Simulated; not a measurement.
The gradient vanishes at this geometry of AlI2 (charge +1), reached from a start meant as [AlI2]+ (point group C2v).

```xyz
3

Al     0.7796    -0.9938     1.3761
I      0.5463     1.4265    -0.5470
I     -1.3259    -0.4327    -0.8291
```
Charge +1, spin multiplicity 1.

Q: Is this stationary point a minimum or a saddle point for frozen-core MP2/def2-TZVP with def2 ECPs, restricted? Give the evidence from the Hessian.

A: Minimum. Vibrational wavenumbers (cm⁻¹): 84, 163, 229. Another start of this set ends 48.1 kcal/mol lower at this level (the intended structure, SMILES [I][Al+][I]; D∞h).
